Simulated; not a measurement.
Reaction (redistribution): `O=C[SeH]` + `CBOCC` → `CC[SeH]` + `CBOC=O`

Calculated with an electronic-structure code (gas phase, PBE0-D4/def2-TZVP geometries, no zero-point term in ΔE). CBS: MP2 limit from def2 TZ/QZ plus the TZ coupled-cluster correction, frozen cores. Functionals use def2-TZVPP. For Se outer-core shells are correlated without core-valence functions, which leaves a few kJ/mol of doubt a bond. Scalar relativity is left out up to krypton. One conformer a species, not always the lowest.

`O=C[SeH]`:

Cartesian coordinates in Å:
```
O 0.608 1.424 0.876
C 0.008 0.548 0.341
Se 0.874 -0.907 -0.581
H -1.094 0.479 0.317
H -0.396 -1.544 -0.952
```

`CBOCC`:

```xyz
14

C     1.394    0.296    2.103
B     1.032    0.211    0.587
O    -0.032   -0.517    0.194
C    -0.420   -0.618   -1.166
C    -1.758    0.046   -1.380
H     1.399    1.341    2.433
H     2.415   -0.065    2.268
H     0.715   -0.270    2.742
H     1.680    0.783   -0.258
H     0.348   -0.166   -1.804
H    -0.479   -1.683   -1.407
H    -2.083   -0.083   -2.416
H    -2.514   -0.390   -0.725
H    -1.698    1.117   -1.170
```

`CC[SeH]`:

Z-matrix (Å, degrees):
```
C
C 1 1.512
H 1 1.091 2 111.2
H 1 1.095 2 110.4 3 120.3
H 1 1.092 2 111.2 3 -120.1
Se 2 1.958 1 114.0 3 57.4
H 2 1.090 1 112.1 3 -179.9
H 2 1.092 1 111.4 3 -59.4
H 6 1.469 2 95.0 1 63.4
```

`CBOC=O`:

Cartesian coordinates in Å:
```
C -1.518 0.586 -0.493
B -0.357 -0.200 0.170
O 0.929 0.286 0.025
C 2.025 -0.420 0.391
O 2.101 -1.605 0.431
H -2.043 -0.074 -1.194
H -1.203 1.484 -1.026
H -2.270 0.858 0.257
H -0.518 -1.184 0.828
H 2.854 0.268 0.613
```

| level | ΔE (kcal/mol) |
| --- | --- |
| PBE-D4 | -5.3 |
| revPBE-D4 | -5.2 |
| PBE | -5.3 |
| MP2/def2-SVP | -10.5 |
| HF/def2-TZVPP | -12.6 |
| MP2/def2-TZVPP | -10.1 |
| CCSD(T)/def2-TZVPP | -9.2 |
| HF/CBS(def2) | -12.5 |

Question: What does CCSD(T)/CBS give? (An estimate is asked.)

Answer: The calculation gave: -9.1 kcal/mol. The listed levels differ from it by 3.8, 3.9, 3.8, -1.4, -3.5, -1.0, -0.1, -3.4 kcal/mol.

Question: What do rigid-rotor, harmonic-oscillator terms from PBE0-D4/def2-TZVP frequencies (298.15 K, 1 bar) make of the CCSD(T)/CBS value? (Estimate.)

Answer: the program gave: ΔZPE = -0.1 kcal/mol, ΔH = -9.1 kcal/mol, ΔS = 4 J/(mol·K), ΔG = -9.4 kcal/mol.

Largest T1 diagnostic among the species: 0.015.

In def2-TZVPP, CCSD(T) changes the Hartree–Fock value by +3.4 kcal/mol (the triples alone add +0.7 kcal/mol) and MP2 changes it by +2.5 kcal/mol. From BLYP to BHLYP (50 % exact exchange), in def2-TZVPP and without D4, ΔE moves by −5.1 kcal/mol. Leaving LDA and LC-ωPBE aside and taking each functional with its dispersion term where it has one, the values, not all of them listed here, spread over 5.5 kcal/mol, from PBE-QIDH to BLYP-D4.

CCSD(T)/CBS has its own doubt, a few kJ/mol and more with outer-core shells, so smaller differences from it don't rank the levels.

Wall-clock times of runs on species here (5 to 14 atoms): BLYP-D4/def2-TZVPP single point (4 runs), 1.8 to 3.7 s each on 2 to 4 threads; LC-wPBE/def2-TZVPP single point (2 runs), 2.3 to 2.6 s each on 2 threads; PBE-D4/def2-TZVPP single point (4 runs), 2.1 to 4.2 s each on 2 to 4 threads; CCSD(T)/def2-SVP single point (4 runs), 3.1 to 13 s each on 2 to 4 threads; PBE0-D4/def2-TZVP relaxation (4 runs), 22 to 38 s each on 2 to 4 threads; PBE0-D4/def2-TZVP vibrational analysis (4 runs), 69 s to 5 min each on 2 to 4 threads. They ran on Arm Neoverse N1 or Intel Xeon Platinum 8488C (where recorded). Some hosts were shared, and the program was a development build.
